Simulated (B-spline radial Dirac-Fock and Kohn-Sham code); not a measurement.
How the binding energies of Md³⁹⁺ add up

System: the Md³⁹⁺ ion, [Kr] 4d10 4f14 5s2; nuclear rms radius 5.8921 fm (A = 258).

Model: Dirac-Fock ΔSCF + Breit + QED. Program: a radial atomic solver. Correlation and solid-state effects are left out. Energies are counted from the vacuum level.

All terms are in eV, carry their sign (relaxation lowers the binding energy) and add up to the binding energy; ⟨r⟩ is the mean radius of the orbital in the initial state.

```
subshell  −ε (Koopmans)  relaxation    Gaunt  retardation  self-energy  vacuum polarisation  binding energy  ⟨r⟩ (bohr)
      1s       148054.5      -93.64  -740.08        71.82      -505.21               146.19        146933.5       0.012
      2s        29986.7      -48.64   -95.61         7.79       -88.59                25.18         29786.8       0.049
   2p1/2        29040.3      -55.08  -159.33        13.78       -12.46                 4.21         28831.4       0.039
   2p3/2        22870.7      -47.05   -95.49        24.02        -8.32                -0.70         22743.1       0.050
      3s         8854.0      -21.50   -20.63         1.85       -20.92                 6.01          8798.9       0.127
   3p1/2         8420.3      -23.25   -33.44         2.37        -3.55                 1.12          8363.6       0.119
   3p3/2         6945.6      -19.18   -19.75         5.19        -2.35                -0.22          6909.3       0.139
   3d3/2         6282.2      -22.86   -15.34         1.66         1.15                -0.25               ?       0.119
   3d5/2         6002.3      -21.57   -11.13         1.80         0.47                -0.23          5971.7       0.125
      4s         3338.3       -4.92    -5.83         0.59        -5.90                 1.70          3323.9       0.272
   4p1/2         3133.9       -5.22    -9.11         0.68        -0.92                 0.31          3119.7       0.269
   4p3/2         2717.3       -3.74    -5.16         1.46        -0.61                -0.08          2709.2       0.304
   4d3/2         2400.4       -4.21    -3.53         0.39         0.34                -0.08          2393.3       0.296
   4d5/2         2325.3       -3.78    -2.45         0.44         0.16                -0.08          2319.6       0.306
   4f5/2         1912.3       -4.77    -1.09         0.06         0.33                -0.06          1906.8       0.285
   4f7/2         1891.1       -4.52    -0.57         0.08         0.25                -0.06          1886.3       0.290
      5s         1623.5       -0.54    -2.05         0.21        -1.99                 0.58          1619.7       0.513
```

Question: Which binding energy belongs in the row of 3d3/2?

Answer: 6246.6 eV, the sum of the terms in that row (to rounding).

For the deepest level, K (1s), the Breit terms make up -0.455 % of the binding energy, QED -0.244 % and orbital relaxation -0.064 %.

Spin-orbit splittings: 2p 6088.3 eV, 3p 1454.3 eV, 3d 274.9 eV, 4p 410.5 eV, 4d 73.77 eV, 4f 20.48 eV.

Going to the tabulated ground configuration of the next ion removes an electron from O1 (5s), computed at 1619.7 eV. NIST lists 1620 ± 80 eV as the ionisation energy of this species (theoretical), +0.26 eV from the computed value, within the stated uncertainty.
